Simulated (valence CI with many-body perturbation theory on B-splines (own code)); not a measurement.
Rn LXXIX: key properties

Method: valence CI with perturbative core correlation (CI+MBPT): six valence electrons over a frozen Dirac-Fock core [He], a basis of 9 s, 9 p, 8 d, 6 f, 3 g, 1 h functions for each j, with the one-electron correlation potential Σ1, the two-electron term Σ2, the three-electron term Σ3, Breit, model QED; selected CI, second order for the rest, scaled by the run's own slope (own B-spline code, finite nucleus).

The last digits are not significant, and no measured levels were compared; by estimate large intervals hold to a few tenths of a per cent, small ones and those within an open d or f shell to about a per cent. Among the levels kept, up to 1900 cm⁻¹ of a level comes from second order outside the variational space, and about a tenth of that is noise between levels of different J, which matters for small intervals.

Levels are named by their leading jj configuration (3d3/2^4 stands for four electrons in 3d with j = 3/2), which in mixed levels can hold well under half, so a name can repeat and another be missing.

Rates and lifetimes use the calculated energies. Strong lines usually hold to 10 to 20 %, long lifetimes can be off by a factor of two.

Problem. What is the ground level?

Solution. (2s^2 2p1/2^2 2p3/2^2) J=2, composition 68 % 2s2.2p4 3P + 32 % 2s2.2p4 1D, g = 1.289.

Problem. What are the static dipole polarisabilities of the lowest levels?

Solution. (2s^2 2p1/2^2 2p3/2^2) J=2 2.58e-05 (tensor 2.7e-07); (2s^2 2p1/2^2 2p3/2^2) J=0 2.54e-05 bohr³, of which the core gives 1.04e-07.

Problem. Name the longest-lived excited levels whose lifetime is computed, and their main decay.

Solution. (2s^2 2p1/2^2 2p3/2^2) J=0 at 77 eV lives 7.12 ms, mostly by E2 to (2s^2 2p1/2^2 2p3/2^2) J=2; (2s^2 2p1/2 2p3/2^3) J=2 at 2858 eV lives 9.66 ps, mostly by M1 to (2s^2 2p1/2^2 2p3/2^2) J=2; (2s^2 2p1/2 2p3/2^3) J=1 at 2840 eV lives 4.28 ps, mostly by M1 to (2s^2 2p1/2^2 2p3/2^2) J=2.

Problem. Where does the other parity begin?

Solution. At (2s 2p1/2^2 2p3/2^3) J=2, 3358 eV.

Problem. Among levels below 15318 eV, which E1 lines absorb most strongly from the ground level?

Solution. to (2s^2 2p1/2^2 2p3/2 3d5/2) J=3 at 0.09523 nm, f = 0.825; to (2s^2 2p1/2^2 2p3/2 3d5/2) J=2 at 0.09536 nm, f = 0.263; to (2s 2p1/2^2 2p3/2^2 3p1/2) J=3 at 0.08204 nm, f = 0.136.

Problem. How well does LS coupling describe the low levels?

Solution. Among the lowest 20 levels the leading LS term, summed over configurations, holds 60 % on average. For single configurations the figures are 60 % in LS and 100 % in jj coupling. Terms mix most in the J = 2 level at 11832 eV, where the leading one holds 26 %.

Problem. What is the ionisation energy?

Solution. 22598 eV; NIST lists 22600 ± 120 eV (theoretical).

Time and hardware: the calculation behind this took 6.6 min of wall time on one thread of Intel Xeon at 2.3 GHz. The host was shared with other jobs.
